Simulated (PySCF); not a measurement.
## Th⁵¹⁺ (thorium, charge +51) across methods

[Kr] 4d3, high-spin 4F determinant. Calculation: PySCF 2.14, in an uncontracted even-tempered set (17 s from 6.6 bohr⁻², ratio 2.5; 11 p from 8.6 bohr⁻², ratio 2.5; 8 d from 8.6 bohr⁻², ratio 2.5; 4 f from 37 bohr⁻², ratio 2.7; 3 g from 55 bohr⁻², ratio 2.7); no relativity, point nucleus.

```csv
method,E (hartree),mean ε 4p α (eV),mean ε 4p β (eV),mean ε 4d α (eV),Σ⟨r²⟩ (bohr²),⟨S²⟩
PBE,-22469.50,-3068.7,-3058.3,-2866.2,1.924,3.750
LDA,-22459.05,-3067.9,-3058.3,-2865.4,1.925,3.750
r2SCAN,-22470.16,-3073.9,-3060.7,-2868.5,1.926,3.750
TPSS,-22469.63,-3070.3,-3059.1,-2866.5,1.925,3.750
UHF,-22468.33252,-3116.1,-3090.5,-2901.6,1.926,3.750
PBE0,-22469.79,-3081.0,-3066.9,-2875.5,1.924,3.750
```

Q: Estimate the same row for revPBE.

A: E (hartree) = -22469.97; mean ε 4p α (eV) = -3068.8; mean ε 4p β (eV) = -3058.3; mean ε 4d α (eV) = -2866.3; Σ⟨r²⟩ (bohr²) = 1.924; ⟨S²⟩ = 3.750.

A non-relativistic calculation at this Z misses sizeable relativistic shifts. Spin-orbit coupling is strong in this species (close to jj coupling), so the high-spin LS determinant is a model state, not a physical level.
